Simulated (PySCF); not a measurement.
A core-ionisation job on `O=S(=O)(O)C1=CC=CO1`.

Method: delta-SCF UKS SCAN, pcX-2 on the ionised atom, pcseg-1 elsewhere, spin-free X2C (PySCF 2.14.0). Geometry: PBE0-D3(BJ)/def2-SVP. A driver script takes a list of jobs; this job's settings line and coordinates (Å) are shown.

Input:
```
{"job": {"kind": "xps"}, "charge": 0, "multiplicity": 1}
O     -2.435716     1.240782     0.327377
S     -1.796220     0.130210    -0.348372
O     -2.020134    -0.189323    -1.735784
O     -2.149083    -1.199245     0.505986
C     -0.066052     0.250857    -0.143120
C      0.940783     0.113284    -1.052943
C      2.140620     0.340078    -0.315805
C      1.753421     0.590447     0.969580
O      0.413347     0.538877     1.081315
H     -2.485607    -0.905695     1.367082
H      0.818083    -0.118182    -2.107770
H      3.160530     0.321487    -0.692860
H      2.299954     0.816761     1.881549
```

Output:
```
ground state, core basis on atom 0 (O), 181 functions
  cycle   1  E = -854.52107144  |g| = 1.30e+00
  cycle   2  E = -853.21503009  |g| = 2.91e+00
  cycle   3  E = -854.79114347  |g| = 4.38e-01
  cycle   4  E = -854.82516197  |g| = 2.02e-01
  cycle   5  E = -854.83256225  |g| = 5.91e-02
  cycle   6  E = -854.83328938  |g| = 2.35e-02
  cycle   7  E = -854.83336971  |g| = 1.31e-02
  cycle   8  E = -854.83340165  |g| = 3.19e-03
  cycle   9  E = -854.83340547  |g| = 1.61e-03
  cycle  10  E = -854.83340548  |g| = 4.96e-04
  E(ground) = -854.87349198 Eh
hole in O 1s of atom 0
  cycle   1  E = -834.21489761  |g| = 2.23e+00
  cycle   2  E = -832.60217172  |g| = 2.64e+00
  cycle   3  E = -834.62340732  |g| = 9.29e-01
  cycle   4  E = -834.82904954  |g| = 7.15e-01
  cycle   5  E = -835.02024738  |g| = 2.71e-01
  cycle   6  E = -835.04817475  |g| = 1.16e-01
  cycle   7  E = -835.05276211  |g| = 5.19e-02
  cycle   8  E = -835.05401163  |g| = 7.86e-03
  cycle   9  E = -835.05404143  |g| = 2.69e-03
  cycle  10  E = -835.05404427  |g| = 1.50e-03
  cycle  11  E = -835.05404453  |g| = 8.54e-04
  cycle  12  E = -835.05404451  |g| = 3.36e-04
  E(ion) = -835.09560997 Eh   <S^2> = 0.7655   hole on atom = 1.000   binding energy = 538.184 eV
ground state, core basis on atom 1 (S), 192 functions
  cycle   1  E = -855.00904827  |g| = 4.28e-01
  cycle   2  E = -854.99790823  |g| = 2.76e-01
  cycle   3  E = -854.98785984  |g| = 3.51e-01
  cycle   4  E = -855.01164693  |g| = 4.79e-02
  cycle   5  E = -855.01207664  |g| = 1.20e-02
  cycle   6  E = -855.01209913  |g| = 4.98e-03
  cycle   7  E = -855.01210207  |g| = 2.00e-03
  cycle   8  E = -855.01210422  |g| = 6.47e-04
  cycle   9  E = -855.01210423  |g| = 2.60e-04
  E(ground) = -855.03765150 Eh
hole in S 1s of atom 1
  cycle   1  E = -762.54540141  |g| = 5.08e+00
  cycle   2  E = -759.20857577  |g| = 3.60e+00
  cycle   3  E = -746.17680059  |g| = 4.71e+00
  cycle   4  E = -762.85974882  |g| = 1.47e+00
  cycle   5  E = -763.25075448  |g| = 1.09e+00
  cycle   6  E = -763.70187136  |g| = 2.54e-01
  cycle   7  E = -763.69783637  |g| = 2.77e-01
  cycle   8  E = -763.72819499  |g| = 7.04e-02
  cycle   9  E = -763.73037779  |g| = 2.11e-02
  cycle  10  E = -763.73055374  |g| = 9.08e-03
  cycle  11  E = -763.73058157  |g| = 3.38e-03
  cycle  12  E = -763.73058886  |g| = 6.70e-04
  cycle  13  E = -763.73058781  |g| = 6.99e-04
  cycle  14  E = -763.73058912  |g| = 2.77e-04
  E(ion) = -763.74994900 Eh   <S^2> = 0.7519   hole on atom = 1.000   binding energy = 2484.065 eV
hole in S 2p of atom 1
  cycle   1  E = -848.12569597  |g| = 1.56e+00
  cycle   2  E = -845.76205183  |g| = 2.65e+00
  cycle   3  E = -848.14911810  |g| = 8.88e-01
  cycle   4  E = -848.47511966  |g| = 4.15e-01
  cycle   5  E = -848.52659770  |g| = 2.43e-01
  cycle   6  E = -848.55091871  |g| = 8.09e-02
  cycle   7  E = -848.55334516  |g| = 3.45e-02
  cycle   8  E = -848.55391100  |g| = 1.08e-02
  cycle   9  E = -848.55395020  |g| = 5.37e-03
  cycle  10  E = -848.55396415  |g| = 1.96e-03
  cycle  11  E = -848.55396518  |g| = 1.67e-03
  cycle  12  E = -848.55396558  |g| = 4.12e-04
  E(ion) = -848.58833595 Eh   <S^2> = 0.7545   hole on atom = 1.001   binding energy = 175.495 eV
  2p3/2 = 174.999 eV   2p1/2 = 176.233 eV
ground state, core basis on atom 3 (O), 181 functions
  cycle   1  E = -854.83080856  |g| = 1.14e-01
  cycle   2  E = -854.82824466  |g| = 1.34e-01
  cycle   3  E = -854.83072775  |g| = 6.98e-02
  cycle   4  E = -854.83159372  |g| = 1.74e-02
  cycle   5  E = -854.83166075  |g| = 4.82e-03
  cycle   6  E = -854.83166363  |g| = 1.41e-03
  cycle   7  E = -854.83166442  |g| = 4.00e-04
  E(ground) = -854.87409442 Eh
hole in O 1s of atom 3
  cycle   1  E = -834.15851769  |g| = 2.22e+00
  cycle   2  E = -831.11293359  |g| = 2.89e+00
  cycle   3  E = -834.36899171  |g| = 1.11e+00
  cycle   4  E = -834.77844281  |g| = 7.04e-01
  cycle   5  E = -834.93963807  |g| = 3.21e-01
  cycle   6  E = -834.98198742  |g| = 1.08e-01
  cycle   7  E = -834.98560246  |g| = 6.44e-02
  cycle   8  E = -834.98727727  |g| = 1.88e-02
  cycle   9  E = -834.98740500  |g| = 6.81e-03
  cycle  10  E = -834.98742770  |g| = 3.16e-03
  cycle  11  E = -834.98743343  |g| = 1.10e-03
  cycle  12  E = -834.98743346  |g| = 5.39e-04
  cycle  13  E = -834.98743290  |g| = 3.98e-04
  E(ion) = -835.03070226 Eh   <S^2> = 0.7651   hole on atom = 1.000   binding energy = 539.966 eV
ground state, core basis on atom 4 (C), 181 functions
  cycle   1  E = -854.80498106  |g| = 9.27e-02
  cycle   2  E = -854.80201767  |g| = 1.45e-01
  cycle   3  E = -854.80583182  |g| = 2.76e-02
  cycle   4  E = -854.80591301  |g| = 1.93e-02
  cycle   5  E = -854.80598208  |g| = 2.45e-03
  cycle   6  E = -854.80598355  |g| = 1.39e-03
  cycle   7  E = -854.80598555  |g| = 1.37e-04
  E(ground) = -854.85100546 Eh
hole in C 1s of atom 4
  cycle   1  E = -843.46170466  |g| = 1.53e+00
  cycle   2  E = -841.37760696  |g| = 2.66e+00
  cycle   3  E = -843.85600745  |g| = 6.76e-01
  cycle   4  E = -843.92964594  |g| = 5.52e-01
  cycle   5  E = -844.04448367  |g| = 1.48e-01
  cycle   6  E = -844.05165742  |g| = 6.77e-02
  cycle   7  E = -844.05351380  |g| = 1.32e-02
  cycle   8  E = -844.05357736  |g| = 1.11e-02
  cycle   9  E = -844.05363887  |g| = 5.11e-03
  cycle  10  E = -844.05366321  |g| = 2.89e-03
  cycle  11  E = -844.05368096  |g| = 2.44e-03
  cycle  12  E = -844.05368907  |g| = 1.82e-03
  cycle  13  E = -844.05369395  |g| = 1.02e-03
  cycle  14  E = -844.05369675  |g| = 5.32e-04
  cycle  15  E = -844.05369710  |g| = 3.18e-04
  E(ion) = -844.09824890 Eh   <S^2> = 0.7889   hole on atom = 1.000   binding energy = 292.597 eV
ground state, core basis on atom 5 (C), 181 functions
  cycle   1  E = -854.80193959  |g| = 5.92e-02
  cycle   2  E = -854.80178921  |g| = 3.28e-02
  cycle   3  E = -854.80168821  |g| = 3.87e-02
  cycle   4  E = -854.80201077  |g| = 1.16e-02
  cycle   5  E = -854.80203958  |g| = 1.11e-03
  cycle   6  E = -854.80204001  |g| = 6.39e-04
  cycle   7  E = -854.80204006  |g| = 1.42e-04
  E(ground) = -854.84695640 Eh
hole in C 1s of atom 5
  cycle   1  E = -843.51429575  |g| = 1.52e+00
  cycle   2  E = -842.22037001  |g| = 2.16e+00
  cycle   3  E = -843.88469604  |g| = 6.80e-01
  cycle   4  E = -843.96070540  |g| = 5.71e-01
  cycle   5  E = -844.08080812  |g| = 1.89e-01
  cycle   6  E = -844.09326843  |g| = 8.39e-02
  cycle   7  E = -844.09597666  |g| = 2.36e-02
  cycle   8  E = -844.09617422  |g| = 1.39e-02
  cycle   9  E = -844.09627905  |g| = 5.33e-03
  cycle  10  E = -844.09630682  |g| = 3.65e-03
  cycle  11  E = -844.09632298  |g| = 3.10e-03
  cycle  12  E = -844.09633954  |g| = 1.15e-03
  cycle  13  E = -844.09634532  |g| = 8.99e-04
  cycle  14  E = -844.09634459  |g| = 5.35e-04
  cycle  15  E = -844.09634584  |g| = 3.48e-04
  E(ion) = -844.14046736 Eh   <S^2> = 0.7889   hole on atom = 1.000   binding energy = 291.338 eV
ground state, core basis on atom 6 (C), 181 functions
  cycle   1  E = -854.80220822  |g| = 5.94e-02
  cycle   2  E = -854.80200732  |g| = 3.60e-02
  cycle   3  E = -854.80203119  |g| = 3.42e-02
  cycle   4  E = -854.80230497  |g| = 9.05e-03
  cycle   5  E = -854.80232666  |g| = 1.01e-03
  cycle   6  E = -854.80232652  |g| = 5.23e-04
  cycle   7  E = -854.80232667  |g| = 1.12e-04
  E(ground) = -854.84706195 Eh
hole in C 1s of atom 6
  cycle   1  E = -843.52226875  |g| = 1.51e+00
  cycle   2  E = -840.82128289  |g| = 2.39e+00
  cycle   3  E = -843.51107364  |g| = 1.04e+00
  cycle   4  E = -844.05110133  |g| = 3.37e-01
  cycle   5  E = -844.07125855  |g| = 2.64e-01
  cycle   6  E = -844.09392592  |g| = 1.13e-01
  cycle   7  E = -844.09876777  |g| = 3.30e-02
  cycle   8  E = -844.09919035  |g| = 1.61e-02
  cycle   9  E = -844.09933240  |g| = 6.80e-03
  cycle  10  E = -844.09938518  |g| = 4.03e-03
  cycle  11  E = -844.09941547  |g| = 3.84e-03
  cycle  12  E = -844.09943766  |g| = 2.26e-03
  cycle  13  E = -844.09944261  |g| = 1.03e-03
  cycle  14  E = -844.09944440  |g| = 4.53e-04
  E(ion) = -844.14320934 Eh   <S^2> = 0.7939   hole on atom = 1.000   binding energy = 291.267 eV
ground state, core basis on atom 7 (C), 181 functions
  cycle   1  E = -854.80407611  |g| = 5.94e-02
  cycle   2  E = -854.80389771  |g| = 3.37e-02
  cycle   3  E = -854.80382820  |g| = 3.72e-02
  cycle   4  E = -854.80416426  |g| = 9.89e-03
  cycle   5  E = -854.80418696  |g| = 1.33e-03
  cycle   6  E = -854.80418812  |g| = 8.16e-04
  cycle   7  E = -854.80418750  |g| = 1.12e-04
  E(ground) = -854.84875409 Eh
hole in C 1s of atom 7
  cycle   1  E = -843.47200050  |g| = 1.51e+00
  cycle   2  E = -838.92924905  |g| = 3.09e+00
  cycle   3  E = -843.53353714  |g| = 1.09e+00
  cycle   4  E = -843.92558548  |g| = 5.77e-01
  cycle   5  E = -844.00169009  |g| = 3.34e-01
  cycle   6  E = -844.05001035  |g| = 1.23e-01
  cycle   7  E = -844.05715629  |g| = 3.85e-02
  cycle   8  E = -844.05762710  |g| = 2.32e-02
  cycle   9  E = -844.05785164  |g| = 8.26e-03
  cycle  10  E = -844.05789665  |g| = 4.70e-03
  cycle  11  E = -844.05792123  |g| = 3.18e-03
  cycle  12  E = -844.05794933  |g| = 1.99e-03
  cycle  13  E = -844.05796284  |g| = 1.32e-03
  cycle  14  E = -844.05796580  |g| = 9.35e-04
  cycle  15  E = -844.05796697  |g| = 7.42e-04
  cycle  16  E = -844.05796695  |g| = 4.98e-04
  E(ion) = -844.10137228 Eh   <S^2> = 0.7928   hole on atom = 1.000   binding energy = 292.451 eV
ground state, core basis on atom 8 (O), 181 functions
  cycle   1  E = -854.82915306  |g| = 1.03e-01
  cycle   2  E = -854.82671464  |g| = 1.18e-01
  cycle   3  E = -854.82849224  |g| = 7.25e-02
  cycle   4  E = -854.82958373  |g| = 1.56e-02
  cycle   5  E = -854.82963620  |g| = 2.80e-03
  cycle   6  E = -854.82963655  |g| = 1.05e-03
  cycle   7  E = -854.82963630  |g| = 2.39e-04
  E(ground) = -854.87216016 Eh
hole in O 1s of atom 8
  cycle   1  E = -834.11894324  |g| = 2.23e+00
  cycle   2  E = -832.60876314  |g| = 2.74e+00
  cycle   3  E = -834.38935576  |g| = 1.07e+00
  cycle   4  E = -834.67860990  |g| = 7.84e-01
  cycle   5  E = -834.93286717  |g| = 2.06e-01
  cycle   6  E = -834.94261756  |g| = 1.42e-01
  cycle   7  E = -834.95076793  |g| = 3.57e-02
  cycle   8  E = -834.95125580  |g| = 1.52e-02
  cycle   9  E = -834.95133196  |g| = 7.48e-03
  cycle  10  E = -834.95135792  |g| = 2.12e-03
  cycle  11  E = -834.95136039  |g| = 1.51e-03
  cycle  12  E = -834.95136359  |g| = 1.00e-03
  cycle  13  E = -834.95136630  |g| = 6.44e-04
  cycle  14  E = -834.95136723  |g| = 4.83e-04
  E(ion) = -834.99482420 Eh   <S^2> = 0.7647   hole on atom = 1.000   binding energy = 540.890 eV
```

Cycles run on a coarse grid; E(ground) and E(ion) are re-evaluated on a finer one, so they differ from the last cycle. For a 2p shell the printed binding energy is that of one 2p hole without spin–orbit coupling; the 2p3/2 and 2p1/2 values follow from a further step that adds the ground-state splitting of the three 2p orbitals and a mean-field spin–orbit operator, and the shell mean corrects the one hole to the average of the three. The program numbers atoms from 0.

Task: How does the 1s binding energy of C6 follow from the two total energies?

Result: E(ion) − E(ground) = -844.14046736 − (-854.84695640) = 10.706489 Eh, times 27.211386 eV gives 291.34 eV.

In short: O1s of O1 538.18 eV; S1s of S2 2484.06 eV; S2p of S2 175.41 eV (mean of the 2p shell); O1s of O4 539.97 eV; C1s of C5 292.60 eV; C1s of C6 291.34 eV; C1s of C7 291.27 eV; C1s of C8 292.45 eV; one atom stands for each set of equivalent ones.

Isolated species at its PBE0-D3(BJ)/def2-SVP geometry (one conformer only).

The run took 2.5 min wall on Arm Neoverse V1, one thread, on a shared host.
Labels such as C1 count atoms from 1, the log's own numbers from 0.
